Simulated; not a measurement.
One composition, many first guesses: C2H7FSi, drawn as C[C@@H](F)[SiH3]. Multiplicity 1 throughout.

Atoms are numbered as in this geometry, which each start damages in one way:

```xyz
11

C     -1.2389     0.4562     0.4453
C     -0.3424    -0.5969    -0.1935
F     -0.7675    -0.8480    -1.4851
Si     1.4390    -0.0185    -0.2360
H     -0.9170     0.6553     1.4899
H     -2.2872     0.0906     0.4634
H     -1.2028     1.4019    -0.1370
H     -0.3981    -1.5370     0.3945
H      1.9051     0.2341     1.1356
H      1.5343     1.2201    -1.0229
H      2.2754    -1.0578    -0.8540
```
Charge 0, spin multiplicity 1.

Calculation: B3LYP (VWN5)/def2-TZVP, restricted.

```tsv
	start	first stationary point	final structure	point group	ΔE (kcal/mol)
A	all coordinates scaled by 1.20	minimum	same bonds	C1	67.3
B	H7 moved onto C2	minimum	same bonds	C1	67.3
C	bond Si4-H9 stretched by 1.4 A	minimum	same bonds	C1	67.3
D	positions of C2 and Si4 exchanged	minimum	C[SiH](C)F	Cs	0.0
E	all coordinates scaled by 0.85	minimum	same bonds	C1	67.3
F	all coordinates scaled by 1.40	minimum	same bonds	C1	67.3
```

ΔE is the electronic energy of the final structure above the lowest one found. Bonds are judged by distance (1.2 times the sum of covalent radii, 1.32 for bridging hydrogen, 1.5 where pieces are held stiffly; atoms across a flat four-ring of two O, N, S or halogen bridges, and doubly bridged s-block atoms, are not joined). An optimiser finds the nearest stationary point, so a lower structure may exist.
